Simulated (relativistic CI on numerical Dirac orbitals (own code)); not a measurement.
Calculated at this level of theory: Dirac-Coulomb-Breit CI, separate exchange-only KLI orbitals for each configuration, QED by a radiative potential, unscaled Slater integrals (own radial code, finite nucleus).

CI space (outside the closed core 1s2): 2s2 2p3, 2s 2p4, 2p5, 2s2 2p2 3s, 2p4 3s, 2s2 2p2 3p, 2p4 3p, 2s2 2p2 3d, 2p4 3d, 2s 2p3 3s, 2s 2p3 3p, 2s 2p3 3d, 2s2 2p2 4s, 2s2 2p2 4p, 2s2 2p2 4d, 2s2 2p2 4f, 2s2 2p 3s2, 2s2 2p 3s 3p, 2s2 2p 3s 3d, 2s2 2p2 5s, 2s2 2p 3p2, 2s2 2p2 5p, 2s2 2p2 5d, 2s2 2p2 5f, 2s 2p3 4s, 2s2 2p2 5g, 2s2 2p 3p 3d, 2s 2p3 4p, 2s 2p3 4d, 2s 2p2 3s2, 2s 2p3 4f, 2s2 2p 3d2, 2s 2p2 3s 3p, 2s 2p2 3s 3d, 2s 2p2 3p2, 2s 2p2 3p 3d. Levels of other configurations are missing.

At this charge energies of transitions that change n are usually good to better than 1 %, and those within a shell (Δn = 0) to a few per cent.

Outline of the computed level scheme of Th LXXXIV. Lowest level of each configuration: 2s2 2p3 2P°_3/2 at 0.0 eV; 2s 2p4 4P_5/2 at 4022.5 eV; 2p5 2P°_3/2 at 8280.9 eV; 2s2 2p2 3s 4P_1/2 at 12939.0 eV; 2s2 2p2 3p 2P°_1/2 at 13085.4 eV; 2s2 2p2 3d 2D_3/2 at 14257.5 eV; 2s 2p3 3s 4P°_5/2 at 16937.6 eV; 2s 2p3 3p 2D_5/2 at 17095.7 eV.

Some strong electric-dipole decays among the lowest 45 levels: 2s2 2p2 3d 2D_5/2 → 2s2 2p3 2P°_3/2 (3.3e+15 s⁻¹); 2s 2p3 3p 2P_1/2 → 2s2 2p3 2P°_3/2 (1.2e+15 s⁻¹); 2s 2p3 3p 2D_5/2 → 2s2 2p3 2P°_3/2 (1.2e+15 s⁻¹); 2s 2p3 3p 2D_3/2 → 2s2 2p3 2P°_3/2 (7.8e+14 s⁻¹); 2s2 2p2 3s 4P_1/2 → 2s2 2p3 2P°_3/2 (6.5e+14 s⁻¹); 2s2 2p2 3d 4F_3/2 → 2s2 2p3 2P°_3/2 (6.5e+14 s⁻¹); 2s2 2p2 3d 2D_3/2 → 2s2 2p3 2P°_3/2 (5.8e+14 s⁻¹); 2s2 2p2 3s 2P_1/2 → 2s2 2p3 4S°_3/2 (5.4e+14 s⁻¹).

LS names give the leading component of a level, which can be under half, so a name can repeat, a term be missing and a line seem to break the LS rules.

The run behind this took 2.8 s on one thread (processor not recorded).
